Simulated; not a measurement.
Values are calculated unless marked as measured or tabulated.
Ionisation ladder of gallium, from Ga XXIII to Ga XXXI. Each ion is in the ground configuration listed by NIST, and IE = E(next ion) - E(this ion), with E = 0 for the bare nucleus. Level of theory: scalar-relativistic Kohn-Sham, BLYP, spin-polarised, spherical densities, finite nucleus; open shells are filled with parallel spins first; Fermi nuclear charge, rms radius 3.9973 fm (a radial shooting solver on a logarithmic mesh with Libxc functionals).

| species | configuration | E (hartree) | IE, Delta-SCF (eV) | <r> HOMO (bohr) | IE, NIST (eV) | kind | error (eV) |
|---|---|---|---|---|---|---|---|
| Ga XXIII | [He] 2s2 2p5 | -1610.34777 | 2136.1 | 0.184 | 2129 | semi-emp. | +7.1 |
| Ga XXIV | [He] 2s2 2p4 | -1531.84807 | 2252.7 | 0.181 | 2258 | semi-emp. | -5.3 |
| Ga XXV | [He] 2s2 2p3 | -1449.06233 | 2413.8 | 0.178 | 2391 | semi-emp. | +22.8 |
| Ga XXVI | [He] 2s2 2p2 | -1360.35785 | 2540.0 | 0.175 | 2544 | semi-emp. | -3.9 |
| Ga XXVII | [He] 2s2 2p1 | -1267.01468 | 2665.1 | 0.173 | 2683 | semi-emp. | -17.9 |
| Ga XXVIII | [He] 2s2 | -1169.07513 | 2866.0 | 0.200 | 2868 | semi-emp. | -2.0 |
| Ga XXIX | [He] 2s1 | -1063.75186 | 2989.3 | 0.198 | 2984.4 | theory | +4.9 |
| Ga XXX | [He] | -953.89527 | 12712.1 | 0.0482 | 12696.6 | theory | +15.5 |
| Ga XXXI | 1s1 | -486.73588 | 13244.8 | 0.0476 | 13239.5 | theory | +5.3 |

Reference values: NIST Atomic Spectra Database (exp. = measured, semi-emp. = semi-empirical, theory = theoretical value adopted there). The ionisation energy per charge of the ion left behind rises most, in proportion, at Ga XXX ([He]), from 103.08 to 423.74 eV. Against the entries that are not theoretical the mean signed error is 0.0 % and the largest +1.0 %. Open shells are spherical and high-spin; term and fine-structure splittings are not resolved.

Run times: 9 timed runs behind this took 0.04 to 0.11 s of wall time each (median 0.09 s), on one thread (processor not recorded).
